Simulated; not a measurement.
Reaction (redistribution): `O[AsH][GeH3]` + `CO[SiH]([SiH3])Cl` → `O[AsH][SiH3]` + `CO[SiH](Cl)[GeH3]`

Program: an electronic-structure code. Geometries: PBE0-D4/def2-TZVP. ΔE: electronic, gas phase. CBS: MP2 limit from def2 TZ/QZ plus the TZ coupled-cluster correction, frozen cores. DFT in def2-TZVPP. For As, Ge outer-core shells are correlated without core-valence functions, which leaves a few kJ/mol of doubt a bond. Scalar relativity is left out up to krypton. One conformer a species, not always the lowest.

`O[AsH][GeH3]`:

```xyz
8

O     0.607   -1.574   -1.023
As    0.771    0.229   -1.090
Ge   -0.741    0.654    0.767
H     0.571   -1.897   -1.927
H     1.991    0.316   -0.172
H    -0.528    2.099    1.252
H    -0.482   -0.327    1.920
H    -2.188    0.500    0.273
```

`CO[SiH]([SiH3])Cl`:

```xyz
12

C     0.565    1.740   -1.383
O     0.649    0.659   -0.477
Si   -0.646   -0.131    0.128
Si    0.148   -1.773    1.585
Cl   -1.709   -1.044   -1.395
H     0.244    1.395   -2.371
H     1.557    2.186   -1.469
H    -0.136    2.504   -1.030
H    -1.601    0.839    0.728
H     1.032   -2.708    0.843
H    -1.009   -2.521    2.143
H     0.907   -1.146    2.699
```

`O[AsH][SiH3]`:

```xyz
8

O    -0.699   -0.247    1.794
As    0.126    1.032    0.807
Si    0.473   -0.367   -1.078
H    -0.452   -0.111    2.712
H    -1.142    1.626    0.187
H     0.821    0.507   -2.231
H    -0.739   -1.163   -1.395
H     1.611   -1.278   -0.796
```

`CO[SiH](Cl)[GeH3]`:

Z-matrix (Å, degrees):
```
C
O 1 1.412
H 1 1.096 2 111.5
H 1 1.095 2 111.4 3 -121.7
H 1 1.091 2 107.9 3 119.2
Si 2 1.636 1 123.3 3 51.4
Ge 6 2.381 2 112.3 1 76.6
Cl 6 2.049 2 106.4 1 -164.6
H 6 1.489 2 109.6 1 -48.3
H 7 1.537 6 110.3 2 -176.6
H 7 1.536 6 110.4 2 62.7
H 7 1.540 6 110.3 2 -57.2
```

```csv
level,ΔE (kJ/mol)
LDA (SPW92),5.1
r2SCAN,4.9
CCSD(T)/def2-SVP,8.2
HF/def2-QZVPP,8.0
```

Problem. What does CCSD(T)/CBS give? (Best estimate.)

Solution. The program gave: +3.0 kJ/mol. The listed levels differ from it by 2.1, 1.9, 5.2, 5.0 kJ/mol.

Largest T1 diagnostic among the species: 0.012.

Leaving LDA and LC-ωPBE aside and taking each functional with its dispersion term where it has one, the values, not all of them listed here, spread over 4.4 kJ/mol, from ωB97M-V to BLYP-D4. At CCSD(T), def2-SVP lies +5.2 kJ/mol from the extrapolated value and def2-TZVPP +2.2 kJ/mol.

CCSD(T)/CBS has its own doubt, a few kJ/mol and more with outer-core shells, so smaller differences from it don't rank the levels.

Wall times of runs on species here (8 to 12 atoms): BLYP-D4/def2-TZVPP single point (4 runs), 1.4 to 6 s each on 2 to 4 threads; PBE0-D4/def2-TZVPP single point (4 runs), 2.4 to 13 s each on 2 to 4 threads; B97M-V/def2-TZVPP single point (4 runs), 7 to 25 s each on 2 to 4 threads; wB97M-V/def2-TZVPP single point (4 runs), 8.5 to 45 s each on 2 to 4 threads; PBE0-D4/def2-TZVP relaxation (4 runs), 26 to 51 s each on 2 to 4 threads, plus one NVIDIA H100 GPU for one of the runs; PBE0-D4/def2-TZVP vibrational analysis (3 runs), 84 s to 3.2 min each on 2 to 4 threads. They ran on Arm Neoverse V1 or Arm Neoverse V2 (where recorded). Some hosts and some GPUs were shared with other jobs. The program was a development build.
